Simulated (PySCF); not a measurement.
Constitutional and geometric isomers with formula C3H8Si. Gas-phase values, no solvent. One relaxed conformer stands for each flexible species; it need not be the lowest. Strings in code marks are SMILES.

Level of theory: PBE0-D3(BJ)/def2-TZVP in PySCF 2.14.0. All candidates: neutral, multiplicity 1. 

```yaml
HOMO: -7.82 eV
HOMO–LUMO gap: 8.27 eV
dipole_moment: 0.57 D
```

Task: Which member has these values?
A. `C[SiH]1CC1`
B. `CC(C)=[SiH2]`
C. `C1C[SiH2]C1`
D. `C/C=[SiH]\C`

Result: C, `C1C[SiH2]C1`. The others give `C/C=[SiH]\C`: -5.81 eV, 5.33 eV, 1.29 D; `C[SiH]1CC1`: -6.65 eV, 7.53 eV, 0.84 D; `CC(C)=[SiH2]`: -5.86 eV, 4.90 eV, 0.17 D
